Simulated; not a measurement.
Results at the PBE0-D4/def2-TZVP geometry: LUMO energy (B3LYP/def2-TZVPP) -1.12 eV; size of the dipole moment (ωB97M-V/def2-TZVPP) 1.68 D; LUMO energy (ωB97M-V/def2-TZVPP) 1.06 eV.

Each molecule was computed in one conformer, which needn't be the lowest.

Task: Which molecule gave them?
A. `FC1=NCS1`
B. `C=CB1C[SiH2]1`
C. `O[SiH2]SBF`
D. `COC1=C(F)C1`

Result: C. The others give `COC1=C(F)C1`: 0.68, 2.65, 2.51; `FC1=NCS1`: -1.21, 2.14, 1.20; `C=CB1C[SiH2]1`: -2.09, 0.62, 0.09.

B3LYP here is the variant with VWN-RPA as its local correlation; programs differ in this.

Wall-clock time of a run on species here: PBE0-D4/def2-TZVP vibrational analysis, 1.9 min. It ran on 2 threads of Arm Neoverse V1. Shared host; development build.
